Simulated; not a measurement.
**A small calculation by hand: hopping rate and mobility from the reorganisation energy**

C13H14O2S, SMILES CCc1ccc2cccc(S(C)(=O)=O)c2c1.

Geometry: PBE-D3(BJ)/def2-SVP. The structure was generated by enumeration, and PubChem lists no compound with its InChIKey, so it may never have been made. Other conformers were not sampled.

Four-point relaxation energies from the program with PBE-D3(BJ)/def2-SVP, gas phase: hole: ion 106 meV, neutral 110 meV. Assume, for the exercise, a transfer integral of 10 meV, an outer reorganisation energy of 100 meV, equal site energies, a hop of 4.0 Å along one direction and 298.15 K (kT = 25.69 meV).

### Question
Find the Marcus rate and the mobility.

### Answer

k = (2π/ħ) t² (4π λ kT)^(−1/2) exp(−λ/4kT), ħ = 6.582×10⁻¹³ meV s; for a chain D = k a² and μ = e D/kT.
Hole: λ = 106 + 110 + 100 = 316 meV, barrier λ/4 = 79 meV, k = 1.4e11 s⁻¹, μ = 0.0086 cm²/(V s).
The rate is non-adiabatic hopping, which holds while t is well under λ. Disorder and quantum modes are left out.
